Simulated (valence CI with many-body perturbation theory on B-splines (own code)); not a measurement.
Cm82+: electric-dipole lines

Method: relativistic CI+MBPT: four valence electrons over a frozen Dirac-Fock core [Ne], radial functions for each j: 11 s, 11 p, 10 d, 8 f, 5 g, 2 h, with the one-electron correlation potential Σ1, the two-electron term Σ2, the three-electron term Σ3, Breit, model QED; selected CI, second order for the rest, scaled by the run's own slope (own B-spline code, finite nucleus).

No measured spectrum was set against this ion. As an estimate, large intervals hold to a few tenths of a per cent, small ones and those within an open d or f shell to about a per cent. Among the levels kept, up to 600 cm⁻¹ of a level comes from second order outside the variational space, and about a tenth of that is noise between levels of different J, which matters for small intervals.

Lines 201 to 250 of 542 in falling wavelength, among levels below 4970.0 eV, chosen from the strongest by gf and those to the six lowest levels. Wavelengths and rates use the calculated energies. Electric multipoles are in the length gauge, E1 and E2 with the static RPA response of the core. Weak lines are less certain than strong ones. Lines between different terms over intervals too small for the method are left out, as are lines whose strength nearly cancels. The highest levels of a list are the least certain.

Levels are named by their leading jj configuration (3d3/2^4 stands for four electrons in 3d with j = 3/2), which in mixed levels can hold well under half, so a name can repeat and another be missing. Letters in brackets count levels of one name in rising energy.

```tsv
λ vac (nm)	Upper	Lower	A (s⁻¹)	log gf	Branch %
1.239	(3s^2 3p3/2^2) J=2	(3s^2 3p1/2 3d3/2) J=2	2.31e+09	-3.57	4.3
1.226	(3s^2 3p3/2^2) J=2	(3s 3p1/2^2 3p3/2) J=1	2.17e+10	-2.61	39.9
1.193	(3s^2 3p3/2^2) J=0	(3s 3p1/2^2 3p3/2) J=1	1.96e+10	-3.38	46.2
1.189	(3s^2 3p3/2^2) J=2	(3s 3p1/2^2 3p3/2) J=2	7.60e+09	-3.09	14.0
0.8355	(3p1/2 3p3/2^2 3d3/2) J=3 [b]	(3s^2 3d3/2^2) J=2	1.29e+12	-1.02	3.6
0.8306	(3s 3p3/2^2 3d5/2) J=4 [a]	(3s^2 3p3/2 3d5/2) J=3	3.72e+12	-0.46	41.2
0.8215	(3s 3p3/2^2 3d5/2) J=0	(3s^2 3p3/2 3d5/2) J=1	8.09e+12	-1.09	83.2
0.8191	(3s 3p3/2^2 3d3/2) J=3 [a]	(3s^2 3p3/2 3d3/2) J=2	5.15e+12	-0.44	19.3
0.8184	(3s 3p1/2 3p3/2 3d3/2) J=2 [a]	(3s^2 3p1/2 3d3/2) J=2	4.12e+11	-1.68	34.6
0.8163	(3s 3p1/2 3p3/2^2) J=2 [a]	(3s^2 3p1/2 3p3/2) J=2	1.01e+11	-2.30	1.9
0.8146	(3s 3p1/2 3p3/2 3d5/2) J=2 [a]	(3s^2 3p1/2 3d5/2) J=2	2.74e+12	-0.87	70.3
0.8132	(3s 3p1/2 3p3/2 3d3/2) J=1 [a]	(3s^2 3p1/2 3d3/2) J=2	2.65e+11	-2.10	37.0
0.8130	(3s 3p3/2^2 3d3/2) J=2 [b]	(3s^2 3p3/2 3d3/2) J=1	4.40e+12	-0.66	10.2
0.8128	(3p1/2 3p3/2^2 3d3/2) J=2 [b]	(3s 3p1/2 3p3/2 3d3/2) J=1 [d]	4.63e+12	-0.64	11.2
0.8127	(3s 3p1/2 3p3/2 3d3/2) J=2 [a]	(3s 3p1/2^2 3p3/2) J=1	6.61e+11	-1.49	55.5
0.8105	(3s 3p3/2^2 3d5/2) J=5	(3s^2 3p3/2 3d5/2) J=4	7.28e+12	-0.10	99.5
0.8100	(3s 3p1/2 3p3/2^2) J=2 [a]	(3s^2 3p1/2 3p3/2) J=1	5.30e+12	-0.58	97.8
0.8091	(3s 3p1/2 3p3/2 3d3/2) J=0	(3s 3p1/2^2 3p3/2) J=1	2.44e+11	-2.62	91.1
0.8089	(3s 3p1/2 3p3/2 3d3/2) J=2 [c]	(3s^2 3p1/2 3d3/2) J=1	1.82e+12	-1.05	4.2
0.8088	(3s 3p1/2 3p3/2 3d3/2) J=3 [a]	(3s^2 3p1/2 3d3/2) J=2	2.86e+11	-1.71	35.2
0.8087	(3p1/2 3p3/2^2 3d3/2) J=1 [a]	(3s 3p1/2 3p3/2 3d3/2) J=1 [c]	5.23e+12	-0.81	14.3
0.8079	(3s 3p3/2^2 3d5/2) J=4 [a]	(3s^2 3p3/2 3d5/2) J=4	5.11e+12	-0.35	56.6
0.8073	(3p1/2 3p3/2^2 3d3/2) J=2 [c]	(3s 3p1/2 3p3/2 3d3/2) J=1 [d]	1.63e+12	-1.10	4.1
0.8059	(3s 3p3/2^2 3d3/2) J=4	(3s^2 3p3/2 3d3/2) J=3	1.26e+13	0.04	48.0
0.8058	(3p1/2 3p3/2^2 3d3/2) J=1 [a]	(3s 3p1/2 3p3/2 3d3/2) J=1 [b]	5.52e+12	-0.79	15.1
0.8053	(3p1/2 3p3/2^2 3d3/2) J=3 [b]	(3s 3p1/2 3p3/2 3d3/2) J=2 [d]	1.26e+13	-0.07	35.4
0.8050	(3p1/2 3p3/2^2 3d3/2) J=0	(3s 3p1/2 3p3/2 3d3/2) J=1 [c]	2.12e+13	-0.69	61.9
0.8041	(3p1/2 3p3/2^2 3d3/2) J=3 [a]	(3s 3p1/2 3p3/2 3d3/2) J=2 [c]	1.63e+12	-0.96	4.1
0.8033	(3s 3p3/2^2 3d5/2) J=2 [a]	(3s^2 3p3/2 3d5/2) J=1	1.85e+12	-1.05	14.5
0.8027	(3s 3p1/2 3d3/2 3d5/2) J=2 [a]	(3s 3p1/2^2 3d5/2) J=2	1.57e+12	-1.12	57.5
0.8020	(3s 3p1/2 3p3/2 3d5/2) J=3 [b]	(3s^2 3p1/2 3d5/2) J=3	2.72e+12	-0.74	70.9
0.8017	(3s 3p1/2 3p3/2^2) J=3	(3s^2 3p1/2 3p3/2) J=2	3.73e+12	-0.60	98.7
0.8012	(3p1/2 3p3/2^2 3d3/2) J=3 [a]	(3s 3p1/2 3p3/2 3d3/2) J=3 [c]	2.08e+12	-0.85	5.2
0.8005	(3s 3p3/2^2 3d3/2) J=1 [a]	(3s 3p1/2 3p3/2^2) J=1 [b]	1.23e+13	-0.45	42.6
0.8001	(3p1/2 3p3/2^2 3d3/2) J=4	(3s 3p1/2 3p3/2 3d3/2) J=3 [c]	7.65e+12	-0.18	22.6
0.7992	(3p1/2 3p3/2^2 3d3/2) J=2 [a]	(3s 3p1/2 3p3/2 3d3/2) J=2 [b]	7.24e+12	-0.46	23.7
0.7989	(3s 3p1/2 3p3/2 3d5/2) J=4 [b]	(3s^2 3p1/2 3d5/2) J=3	1.66e+12	-0.84	67.3
0.7973	(3p1/2^2 3p3/2^2) J=2	(3s^2 3p1/2 3d3/2) J=2	5.13e+11	-1.61	5.5
0.7963	(3s 3p1/2 3p3/2 3d5/2) J=2 [b]	(3s^2 3p1/2 3d5/2) J=3	3.43e+12	-0.79	57.6
0.7962	(3s 3p1/2 3p3/2 3d3/2) J=2 [a]	(3s 3p1/2^2 3p3/2) J=2	5.45e+10	-2.59	4.6
0.7960	(3p1/2 3p3/2^2 3d3/2) J=1 [b]	(3s^2 3d3/2^2) J=0 [a]	9.86e+12	-0.55	19.5
0.7953	(3p1/2 3p3/2^2 3d3/2) J=1 [a]	(3s 3p1/2 3p3/2 3d3/2) J=2 [b]	4.77e+12	-0.87	13.1
0.7951	(3s 3p3/2^2 3d3/2) J=1 [c]	(3s^2 3p3/2 3d3/2) J=2	1.14e+13	-0.49	24.9
0.7950	(3s 3p3/2^2 3d5/2) J=2 [a]	(3s^2 3p3/2 3d5/2) J=3	5.61e+12	-0.58	44.1
0.7949	(3s 3p3/2^2 3d5/2) J=3 [b]	(3s^2 3p3/2 3d5/2) J=3	1.23e+12	-1.09	4.2
0.7946	(3p1/2 3p3/2^2 3d3/2) J=4	(3s 3p1/2 3p3/2 3d3/2) J=3 [b]	1.67e+13	0.15	49.4
0.7941	(3s 3p3/2^2 3d5/2) J=1 [a]	(3s^2 3p3/2 3d5/2) J=2	1.56e+13	-0.35	88.4
0.7941	(3s 3p3/2^2 3d3/2) J=2 [a]	(3s 3p1/2 3p3/2^2) J=2 [b]	1.18e+13	-0.25	46.1
0.7940	(3s 3p3/2^2 3d3/2) J=1 [c]	(3s^2 3p3/2 3d3/2) J=0	5.11e+12	-0.84	11.1
0.7936	(3p1/2 3p3/2^2 3d3/2) J=2 [b]	(3s 3p1/2 3p3/2 3d3/2) J=2 [c]	2.43e+12	-0.94	5.9
```

How does gf follow from A for the line at 0.7973 nm?

gf = 1.4992 × (2J+1)_upper × A / σ², with σ = 12541830 cm⁻¹ and 2J+1 = 5: gf = 0.0244.

Run time: the run behind this took 87 s (wall time) on one thread of Intel Xeon Platinum 8559C (Emerald Rapids). The host was shared with other jobs.
